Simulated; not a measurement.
Program: an electronic-structure code.

Input:

```yaml
crystal:
  lattice:
    - [7.53, 0.0, 0.0]
    - [-3.765, 6.521171, 0.0]
    - [0.0, 0.0, 12.0]
  atoms:
    - { symbol: B, position: [0.01392521, 0.01232245, 0.07094801] }
    - { symbol: "N", position: [0.23646528, 0.12346574, 0.07107207] }
    - { symbol: B, position: [0.01435099, 0.34541327, 0.07124553] }
    - { symbol: "N", position: [0.23651371, 0.45678609, 0.0704948] }
    - { symbol: B, position: [0.01412668, 0.67915403, 0.0710976] }
    - { symbol: "N", position: [0.23646076, 0.79011268, 0.07150192] }
    - { symbol: B, position: [0.34623384, 0.01164001, 0.07305837] }
    - { symbol: "N", position: [0.56955736, 0.12372189, 0.08007737] }
    - { symbol: B, position: [0.34746966, 0.34583895, 0.07087912] }
    - { symbol: "N", position: [0.56983643, 0.4568317, 0.07111143] }
    - { symbol: B, position: [0.34788452, 0.67894499, 0.071269] }
    - { symbol: "N", position: [0.5696482, 0.7897663, 0.07132044] }
    - { symbol: B, position: [0.68177333, 0.01153793, 0.07754599] }
    - { symbol: "N", position: [0.90353032, 0.12364884, 0.07127188] }
    - { symbol: B, position: [0.68165275, 0.34704892, 0.07305198] }
    - { symbol: "N", position: [0.90317882, 0.45682897, 0.07153023] }
    - { symbol: B, position: [0.68097681, 0.67936834, 0.07095926] }
    - { symbol: "N", position: [0.90315387, 0.79014612, 0.07104523] }
    - { symbol: O, position: [0.68282312, 0.01026772, 0.29943481], spin: 0.4 }
    - { symbol: O, position: [0.58230477, 0.10910896, 0.31810376], spin: 0.14 }
    - { symbol: H, position: [0.55284197, 0.13941639, 0.24048059] }
magnetization:
  spin_polarized: true
basis:
  ecutwfc: 420.0
kpoints:
  mp_grid: { grid: [2, 2, 1] }
hamiltonian:
  xc: pbesol
scf:
  occupations: { method: gaussian, width: 0.05 }
  lower_state_search: "off"
  max_iter: 78
neb:
  images: 5
  f_tol: 0.05
  initial_path: idpp
  max_iterations: 8
  spring: 2.0
  final_atoms:
    - { symbol: B, position: [0.01431015, 0.01270169, 0.07095926] }
    - { symbol: "N", position: [0.23648721, 0.12347947, 0.07104523] }
    - { symbol: B, position: [0.01510667, 0.34487128, 0.07754599] }
    - { symbol: "N", position: [0.23686366, 0.45698219, 0.07127188] }
    - { symbol: B, position: [0.01498609, 0.68038227, 0.07305198] }
    - { symbol: "N", position: [0.23651216, 0.79016232, 0.07153023] }
    - { symbol: B, position: [0.34746002, 0.01248738, 0.0710976] }
    - { symbol: "N", position: [0.5697941, 0.12344603, 0.07150192] }
    - { symbol: B, position: [0.34725855, 0.3456558, 0.07094801] }
    - { symbol: "N", position: [0.56979862, 0.45679909, 0.07107207] }
    - { symbol: B, position: [0.34768433, 0.67874662, 0.07124553] }
    - { symbol: "N", position: [0.56984705, 0.79011944, 0.0704948] }
    - { symbol: B, position: [0.68121786, 0.01227834, 0.071269] }
    - { symbol: "N", position: [0.90298154, 0.12309965, 0.07132044] }
    - { symbol: B, position: [0.67956718, 0.34497336, 0.07305837] }
    - { symbol: "N", position: [0.9028907, 0.45705524, 0.08007737] }
    - { symbol: B, position: [0.680803, 0.6791723, 0.07087912] }
    - { symbol: "N", position: [0.90316977, 0.79016505, 0.07111143] }
    - { symbol: O, position: [1.01615646, 0.34360107, 0.29943481] }
    - { symbol: O, position: [0.91563811, 0.44244231, 0.31810376] }
    - { symbol: H, position: [6.88617531, 6.47274974, 6.24048059] }
  order_check: true
```

Run as:

```bash
$ dft run input.yaml --threads 2 --pin off --max-ram 5120MiB --backend cpu --events-out ev --progress --plain --runs-dir out
```

Problem. What does the program answer?

Solution. The run did not converge.

```
[...]
Error: did not converge after 78 iterations: dr2 = 4.09e-2 (threshold 1.00e-7), under the density mixer `msr1`, which `scf.mixing.algorithm: auto` chose by the deck's other keys (type `scf.mixing.algorithm: msr1` to keep it); raise `scf.max_iter`, which need not help a stalled SCF, or adjust the mixing (`scf.mixing`) or, under a smearing, its width (`scf.occupations.width`, in either direction: another width is another result); at 13 of the mixer's solves, the last at iteration 78, it left a …
```

The PBEsol path search behind this (21 atoms in its input) lasted 2.6 min of wall time on 2 threads of Arm Neoverse V1, with a peak memory of 1.8 GiB. The host was shared with other jobs. The program was a development build.
